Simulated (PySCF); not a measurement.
Someone meant to run MP2/3-21G run with PySCF on C₂H₃O (SMILES C[C]=O), doublet, at a GFN2-xTB geometry.

PySCF was given this input:
```python
from pyscf import gto, scf, mp

mol = gto.Mole()
mol.atom = '''
    C    -1.15960130    0.15555170    0.08462168
    C     0.22723763   -0.34675680    0.19205707
    O     1.26678644    0.04510201   -0.23429543
    H    -1.53803388    0.33669123    1.08886042
    H    -1.77287175   -0.62275449   -0.36555275
    H    -1.22920385    1.07247778   -0.50901671
'''
mol.basis = '3-21g'
mol.spin = 2
mol.verbose = 4
mol.build()

mf = scf.UHF(mol)
mf.kernel()

pt = mp.MP2(mf)
pt.kernel()
print('E(MP2) = %.10f' % pt.e_tot)
```

What the program printed (banner, timings and long lists left out):

```
Traceback (most recent call last):
  File "input.py", line 15, in <module>
  File "site-packages/pyscf/gto/mole.py", line 2604, in build
  File "site-packages/pyscf/gto/mole.py", line 2392, in nelec
RuntimeError: Electron number 23 and spin 2 are not consistent
Note mol.spin = 2S = Nalpha - Nbeta, not 2S+1
```

Task: Find the mistake and give the fix.

Result: spin was given the multiplicity 2S+1, but PySCF reads 2S. The program stops before any SCF cycle: `RuntimeError: Electron number 23 and spin 2 are not consistent`. Mend: spin=1.
```diff
 mol.basis = '3-21g'
-mol.spin = 2
+mol.spin = 1
 mol.build()
```
The mended run converges to -151.73379 Eh.
